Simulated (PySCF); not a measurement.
Isomers of C6H13BNP. Method used: PySCF, PBE0-D3(BJ)/def2-SVP geometry optimisation, gas phase. Energies are electronic, without zero-point or thermal terms, for one conformer each. No frequencies were run at this level. Point groups hold within 0.08 Å.

Question: Order them by energy at this level, lowest first, and give relative energies in kJ/mol.
A. `[CH3:1][P+:2]([CH3:3])([BH2-:4][C:5]#[N:6])[CH:7]1[CH2:8][CH2:9]1` with C1–P2–B4–C5 56°, C1–P2–C7–C8 -45°
B. `[CH3:1][C@@H:2]1[CH2:3][CH2:4][P@+:5]1([CH3:6])[BH2-:7][C:8]#[N:9]` with C4–P5–B7–C8 -38°, C1–C2–C3–C4 -101°, C2–C3–C4–P5 -16°, C3–C4–P5–C6 -91°, C1–C2–P5–C4 104°
C. `[BH3-:1][P+:2]1([CH2:3][CH2:4][C:5]#[N:6])[CH2:7][CH2:8][CH2:9]1` with B1–P2–C3–C4 -52°, P2–C3–C4–C5 180°, B1–P2–C7–C8 -138°, P2–C7–C8–C9 17°, C7–C8–C9–P2 -17°, B1–P2–C9–C8 137°
D. `[CH3:1][CH2:2][P@H+:3]([BH2-:4][C:5]#[N:6])[CH:7]1[CH2:8][CH2:9]1` with C1–C2–P3–B4 -179°, C2–P3–B4–C5 177°, C2–P3–C7–C8 -88°

Answer: B (0.0), A (19.4), D (60.9), C (98.9).

```json
{"SMILES": "C[C@@H]1CC[P@+]1(C)[BH2-]C#N", "E (Eh)": "-656.59181", "E rel (kJ/mol)": "0.0", "dipole (D)": "7.61", "point group": "C1", "A, B, C (MHz)": "1725, 1192, 944.3"}
{"SMILES": "C[P+](C)([BH2-]C#N)C1CC1", "E (Eh)": "-656.58443", "E rel (kJ/mol)": "19.4", "dipole (D)": "7.59", "point group": "C1", "A, B, C (MHz)": "1584, 1236, 889.2"}
{"SMILES": "CC[P@H+]([BH2-]C#N)C1CC1", "E (Eh)": "-656.56860", "E rel (kJ/mol)": "60.9", "dipole (D)": "8.03", "point group": "C1", "A, B, C (MHz)": "1822, 1002, 689.1"}
{"SMILES": "[BH3-][P+]1(CCC#N)CCC1", "E (Eh)": "-656.55415", "E rel (kJ/mol)": "98.9", "dipole (D)": "5.26", "point group": "C1", "A, B, C (MHz)": "2415, 735.3, 646.3"}
```

Question: How do the relative energies change in single points at PBE0/pcSseg-1 (no added dispersion term) on the same geometries?

Answer: 
| SMILES | PBE0-D3(BJ)/def2-SVP (kJ/mol) | PBE0/pcSseg-1 (kJ/mol) | shift |
| --- | --- | --- | --- |
| C[C@@H]1CC[P@+]1(C)[BH2-]C#N | 0.0 | 0.0 | 0.0 |
| C[P+](C)([BH2-]C#N)C1CC1 | 19.4 | 16.2 | -3.2 |
| CC[P@H+]([BH2-]C#N)C1CC1 | 60.9 | 57.6 | -3.3 |
| [BH3-][P+]1(CCC#N)CCC1 | 98.9 | 97.0 | -1.9 |

Each column counts from its own lowest isomer. The order is unchanged; the largest shift is 3.3 kJ/mol.

Question: As an exercise, what shares would exp(−E/RT) give at 500 K from these electronic energies alone (no entropy, no degeneracies)?

Answer: RT = 4.157 kJ/mol: C[C@@H]1CC[P@+]1(C)[BH2-]C#N 99.1 %, C[P+](C)([BH2-]C#N)C1CC1 0.9 %, CC[P@H+]([BH2-]C#N)C1CC1 under 0.1 %, [BH3-][P+]1(CCC#N)CCC1 under 0.1 %.

Wall-clock times with 22 atoms in the input: PBE0/pcSseg-1 NMR shielding (4 runs), 23 to 62 s each; PBE0-D3(BJ)/def2-SVP geometry optimisation (4 runs), 80 s to 3.9 min each. They ran on one thread of various AMD EPYC and Arm Neoverse processors. This isn't a like-for-like benchmark. The hosts were shared with other jobs.
